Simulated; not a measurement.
Born–Oppenheimer molecular dynamics of F4HSi (6 atoms, charge 0, multiplicity 2). It starts at the highest image of a converged band. Of that band: A vibrational analysis at the climbing image gives 3 clearly imaginary modes (1249i, 73i, 73i cm⁻¹): a point of higher order. A lower path may pass nearby, or the ends, which weren't checked, may share the extra mode.

Method: UKS B3LYP-D4/cc-pVDZ.

| Quantity | Value |
| --- | --- |
| ensemble | NVE (velocity Verlet) |
| time step | 0.5 fs |
| steps asked | 200 |
| starting velocities drawn for | 300 K |
| seed | 5834 |

First frame:

```xyz
6
Properties=species:S:1:pos:R:3
Si -0.003 0.000 0.014
F 0.005 0.000 1.932
F 1.520 0.000 -0.578
F -0.767 1.321 -0.569
F -0.767 -1.321 -0.569
H 0.013 0.000 3.083
```

Question: How far do the bonds stretch over the last three quarters of this one trajectory? (Pairs bonded in most of those frames.)

Answer: 
| bond | mean (Å) | spread (Å) | shortest | longest |
| --- | --- | --- | --- | --- |
| Si1–F3 | 1.640 | 0.015 | 1.62 | 1.67 |
| Si1–F4 | 1.638 | 0.013 | 1.62 | 1.66 |
| Si1–F5 | 1.642 | 0.015 | 1.62 | 1.67 |
| F2–H6 | 0.931 | 0.019 | 0.90 | 0.97 |

Mean temperature of the second half: 1728 K. The conserved energy stayed within 0.083 meV per atom of its start (net change 0.025 meV per atom), so the integration is sound. The kinetic energy rose, since the run started high on the potential surface and went downhill. It ends in pieces (F3Si + FH), so much of that is their flight and rotation, not heat. A run of 0.1 ps of so small a system gives no equilibrium averages.

The run took 4.4 min on 2 threads of Intel(R) Xeon(R) 6975P-C (Granite Rapids) (shared host), peak memory 0.26 GiB.
